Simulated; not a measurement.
Reaction (redistribution): `N[SiH](O)[SbH2]` + `F[SiH2]CS` → `SC[SiH2][SbH2]` + `N[SiH](O)F`

Isolated molecules relaxed with PBE0-D4/def2-TZVP; ΔE leaves out vibrations. CCSD(T)/CBS is the MP2 limit (def2-TZVPP, def2-QZVPP) plus CCSD(T) − MP2 in def2-TZVPP, frozen cores. This one scheme is used for every species. Functionals use def2-TZVPP. B3LYP here is the variant with VWN-RPA as its local correlation; programs differ in this. Elements past krypton have def2 core potentials. For Sb outer-core shells are correlated without core-valence functions, which leaves a few kJ/mol of doubt a bond. Each species was taken in one conformer, which may not be the lowest.

```csv
level,ΔE (kcal/mol),difference from CCSD(T)/CBS
r2SCAN-D4,-9.5,0.1
B3LYP-D4,-8.8,0.8
ωB97M-V,-9.0,0.6
B2PLYP,-9.2,0.4
r2SCAN,-9.5,0.1
PBE0,-9.4,0.2
SCS-MP2/def2-QZVPP,-9.4,0.2
HF/CBS(def2),-9.5,0.1
MP2/CBS(def2),-9.6,0.0
CCSD/CBS(def2),-9.6,0.0
CCSD(T)/CBS,-9.6,0
```

Largest T1 diagnostic among the species: 0.013.

CCSD(T)/CBS has its own doubt, a few kJ/mol and more with outer-core shells, so smaller differences from it don't rank the levels.

Wall times of runs on species here: CCSD(T)/def2-TZVPP single point (4 runs), 3.2 s to 4.2 min each. They ran on 2 to 4 threads of various AMD EPYC and Arm Neoverse processors, plus one NVIDIA H100 GPU for one of the runs. Shared hosts and GPUs; development build.
